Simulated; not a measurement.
System: sum formula AlN$_{2}$H$_{4}$Br, net charge 0, singlet state. SMILES: [NH2][Al]([NH2])[Br]

Atoms: N1, Al2, N3, Br4, H5, H6, H7, H8. Bonds: N1-Al2, N1-H5, N1-H6, Al2-N3, Al2-Br4, N3-H7, N3-H8.

Optimised bond lengths (Å) and angles (degrees) at several levels: HF/def2-TZVP with the program; SVWN5/def2-TZVP with the program; PBE/def2-TZVP with the program; r2SCAN/def2-TZVP with the program; B3LYP-D3(BJ)/def2-TZVP with the program; PBE0/def2-TZVP with the program; wB97X-V/def2-TZVP with the program.

```
coordinate  HF/def2-TZVP  SVWN5/def2-TZVP  PBE/def2-TZVP  r2SCAN/def2-TZVP  B3LYP-D3(BJ)/def2-TZVP  PBE0/def2-TZVP  wB97X-V/def2-TZVP
----------  ------------  ---------------  -------------  ----------------  ----------------------  --------------  -----------------
N1-Al2             1.752            1.753          1.772             1.760                   1.761           1.759              1.761
N1-H5              0.994            1.017          1.015             1.008                   1.007           1.006              1.008
Al2-N3             1.752            1.753          1.772             1.760                   1.761           1.759              1.761
Al2-Br4            2.270            2.245          2.275             2.259                   2.267           2.260              2.257
Al2-N1-H5          124.2            122.8          123.5             123.8                   123.6           123.6              123.6
Al2-N1-H6          125.5            126.1          125.8             125.9                   125.7           125.7              125.9
H5-N1-H6           110.3            111.1          110.7             110.3                   110.6           110.6              110.5
N1-Al2-N3          123.2            124.0          123.3             123.2                   123.4           123.5              123.6
N1-Al2-Br4         118.4            118.0          118.3             118.4                   118.3           118.3              118.2
```
